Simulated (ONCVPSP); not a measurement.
# LDA (Perdew-Zunger) ONCV dataset for Ni, scalar-relativistic all-electron reference.

Ni, optimised norm-conserving Vanderbilt (ONCV), made with ONCVPSP 4.0.1 (LDA (Perdew-Zunger), scalar-relativistic). Core [Ar], reference 3d8 4s2. Waves: 4s: rc 1.75 bohr, ncon 4, nbas 7, qcut 3.2 1/bohr, 2 projectors, debl 1.3 Ha; p scattering state at 0.07 Ha: rc 1.35 bohr, ncon 3, nbas 6, qcut 6.9 1/bohr, 2 projectors, debl 2.9 Ha; 3d: rc 1.00 bohr, ncon 5, nbas 9, qcut 12.6 1/bohr, local; f scattering state at 0.06 Ha: rc 1.45 bohr, ncon 5, nbas 10, qcut 8.5 1/bohr, 2 projectors, debl 3.4 Ha. Local part: the d channel. Core correction: Teter function, fcfact 4.25, rcfact 1.45.

Task: Does the generator finish with these settings?

Result: No. ONCVPSP 4.0.1 stopped with "ERROR pspot: first pseudo wave function has node, program will stop": the optimised pseudo-wave of the first projector has a node, so the radial equation cannot be inverted for a potential. It happened in the p channel.

The ONCVPSP run behind this lasted 0.5 s of wall time on one thread (processor not recorded).
